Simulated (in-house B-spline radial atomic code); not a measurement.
Ionisation energies along the 19-electron series, configuration [Ar] 3d1, as differences of self-consistent energies. NIST's values go from ground level to ground level; the uncertainty of those that are theory runs from under 0.1 % in few-electron ions to several per cent in heavy many-electron ones. Computed with a radial B-spline atomic code at the basis-set limit: non-relativistic Hartree-Fock, average of the configuration, point nuclei.

This level leaves out relativity, spin-orbit splitting included, which matters for heavy ions.

| ion | configuration after | ionisation energy (eV) | IE/(q+1)² (eV) | -ε less Coulomb ΔSCF (eV) | tabulated value (eV) | tabulated kind | computed minus tabulated (eV) |
| --- | --- | --- | --- | --- | --- | --- | --- |
| Po65+ | [Ne] 3s2 3p6 | 7222.2 | 1.658 | 1.7375 | 7350 | tabulated theory | -128 |
| At66+ | [Ne] 3s2 3p6 | ? | ? | ? | ? | tabulated theory | ? |
| Rn67+ | [Ne] 3s2 3p6 | ? | ? | ? | ? | tabulated theory | ? |
| Fr68+ | [Ne] 3s2 3p6 | 7865.1 | 1.652 | 1.7417 | 8020 | tabulated theory | -155 |
| Ra69+ | [Ne] 3s2 3p6 | 8085.5 | 1.6501 | 1.743 | 8250 | tabulated theory | -165 |
| Ac70+ | [Ne] 3s2 3p6 | ? | ? | ? | ? | tabulated theory | ? |
| Th71+ | [Ne] 3s2 3p6 | 8535.3 | 1.6465 | 1.7456 | 8720 | tabulated theory | -185 |
| Pa72+ | [Ne] 3s2 3p6 | 8764.7 | 1.6447 | 1.7469 | 8960 | tabulated theory | -195 |
| U73+ | [Ne] 3s2 3p6 | 8997.1 | 1.643 | 1.7481 | 9210 | tabulated theory | -213 |
| Np74+ | [Ne] 3s2 3p6 | 9232.6 | 1.6414 | 1.7492 | 9450 | tabulated theory | -217 |
| Pu75+ | [Ne] 3s2 3p6 | 9471.1 | 1.6397 | 1.7504 | 9700 | tabulated theory | -229 |

Task: Fill in the row of At66+.

Result: ionisation energy (eV): 7433.4; IE/(q+1)² (eV): 1.6559; -ε less Coulomb ΔSCF (eV): 1.7389; tabulated value (eV): 7570; computed minus tabulated (eV): -137.

Task: Fill in the row of Rn67+.

Result: ionisation energy (eV): 7647.8; IE/(q+1)² (eV): 1.6539; -ε less Coulomb ΔSCF (eV): 1.7403; tabulated value (eV): 7800; computed minus tabulated (eV): -152.

Task: Fill in the row of Ac70+.

Result: ionisation energy (eV): 8308.8; IE/(q+1)² (eV): 1.6483; -ε less Coulomb ΔSCF (eV): 1.7443; tabulated value (eV): 8480; computed minus tabulated (eV): -171.

Time and hardware: 22 timed runs behind this took 0.02 to 0.08 s of wall time each (median 0.04 s), on one thread (processor not recorded).
